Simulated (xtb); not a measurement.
xtb input (GFN-FF):

```bash
xtb mol.xyz --gfnff --opt tight --chrg 0 --uhf 2
```
mol.xyz:
```
2

In    -0.00000000    -0.00000000    -0.03605115
H      0.00000000     0.00000000     1.76650620
```

End of the output:

```
         :::::::::::::::::::::::::::::::::::::::::::::::::::::
         ::                     SUMMARY                     ::
         :::::::::::::::::::::::::::::::::::::::::::::::::::::
         :: total energy              -0.093450403242 Eh    ::
         :: gradient norm              0.000000004498 Eh/a0 ::
         ::.................................................::
         :: bond energy               -0.095951395329 Eh    ::
         :: angle energy               0.000000000000 Eh    ::
         :: torsion energy             0.000000000000 Eh    ::
         :: repulsion energy           0.002831915273 Eh    ::
         :: electrostat energy        -0.000092527797 Eh    ::
         :: dispersion energy         -0.000238395389 Eh    ::
         :: HB energy                  0.000000000000 Eh    ::
         :: XB energy                  0.000000000000 Eh    ::
         :: bonded atm energy          0.000000000000 Eh    ::
         :: external energy            0.000000000000 Eh    ::
         :: add. restraining           0.000000000000 Eh    ::
         :: total charge               0.000000000000 e     ::
         :::::::::::::::::::::::::::::::::::::::::::::::::::::

           -------------------------------------------------
          |                Property Printout                |
           -------------------------------------------------

molecular dipole:
                 x           y           z       tot (Debye)
 q only:        0.000       0.000      -0.045       0.114
           -------------------------------------------------
          |                Geometry Summary                 |
           -------------------------------------------------

      molecular mass/u    :      115.8260274
   center of mass at/Å    :        0.0000000       0.0000000       0.0386743
  moments of inertia/u·Å² :        0.0000000E+00   0.2828077E+01   0.2828077E+01
rotational constants/cm⁻¹ :             Infinity   0.5960811E+01   0.5960811E+01

 * 1 selected distances

     #   Z          #   Z                                           value/Å
     0   0          0   0                                         0.0000000 (max)

 * 0 distinct bonds (by element types)

   Z      Z             #   av. dist./Å        max./Å        min./Å

optimized geometry written to: xtbopt.xyz

           -------------------------------------------------
          | TOTAL ENERGY               -0.093450403242 Eh   |
          | GRADIENT NORM               0.000000004498 Eh/α |
           -------------------------------------------------
########################################################################
[WARNING] Runtime exception occurred
-1- gfnff_setup: Could not read topology file.
########################################################################

------------------------------------------------------------------------
------------------------------------------------------------------------
 total:
 SCF:
 ANC optimizer:
```
